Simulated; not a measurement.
Consider the ligand exchange at the Si–C bond: `OC(S)[SiH2]F` + H–F → `F[SiH2]F` + `OCS`.

Computed with an electronic-structure code on PBE0-D4/def2-TZVP structures; ΔE is electronic, products minus reactants. CCSD(T)/CBS adds triple-zeta CCSD(T) − MP2 to the extrapolated MP2 energy (def2 sets, frozen cores). This one scheme is used for every species. DFT in def2-TZVPP. One conformer a species, not always the lowest.

`OC(S)[SiH2]F`:

Cartesian coordinates in Å:
```
O 0.870 0.053 1.461
C 0.623 0.327 0.108
S 1.438 -0.808 -1.052
Si -1.235 0.328 -0.208
F -1.744 -1.189 -0.244
H 1.814 -0.100 1.576
H 1.026 1.306 -0.195
H 0.670 -1.882 -0.798
H -1.966 1.019 0.880
H -1.496 0.946 -1.528
```

H–F:

Z-matrix (Å, degrees):
```
F
H 1 0.920
```

`F[SiH2]F`:

Cartesian coordinates in Å:
```
F 1.210 -0.967 -0.135
Si -0.050 -0.011 -0.017
F 0.418 1.333 0.683
H -0.524 0.309 -1.376
H -1.053 -0.663 0.845
```

`OCS`:

```xyz
7

O     0.494   -0.952    0.629
C     0.258    0.258   -0.047
S    -1.411    0.837    0.264
H     1.382   -1.250    0.407
H     0.901    1.068    0.319
H     0.410    0.156   -1.126
H    -2.034   -0.117   -0.446
```

| level | ΔE (kcal/mol) |
| --- | --- |
| PBE0-D4 | -32.9 |
| CCSD(T)/def2-TZVPP | -35.5 |

**Question.** What does CCSD(T)/CBS give? (Estimate.)

**Answer.** The calculation gave: -35.0 kcal/mol. The listed levels differ from it by 2.1, -0.5 kcal/mol.

Largest T1 diagnostic among the species: 0.012.

The D4 term adds +3.0 kcal/mol with B3LYP and +1.6 kcal/mol with PBE0; it sums over pairs of atoms, weighted by their polarisabilities, and B3LYP, whose exchange is more repulsive, gets the larger term. From PBE to PBE0 (25 % exact exchange), in def2-TZVPP and without D4, ΔE moves by −1.1 kcal/mol. In def2-TZVPP, CCSD(T) changes the Hartree–Fock value by +7.9 kcal/mol (the triples alone add +1.3 kcal/mol) and MP2 changes it by +8.0 kcal/mol.

B3LYP here is the variant with VWN-RPA as its local correlation; programs differ in this.

CCSD(T)/CBS has its own doubt, a few kJ/mol and more with outer-core shells, so smaller differences from it don't rank the levels.

Wall times of runs on species here (2 to 10 atoms): PBE0-D4/def2-TZVPP single point (4 runs), 0.15 to 3.1 s each; PBE0-D4/def2-TZVP vibrational analysis (3 runs), 1.2 to 35 s each; PBE0-D4/def2-TZVP relaxation (4 runs), 0.76 to 33 s each; CCSD(T)/def2-TZVPP single point (4 runs), 0.25 s to 2.5 min each. They ran on 2 to 4 threads of various Arm Neoverse and Intel Xeon processors (where recorded). Some hosts were shared with other jobs. The program was a development build.
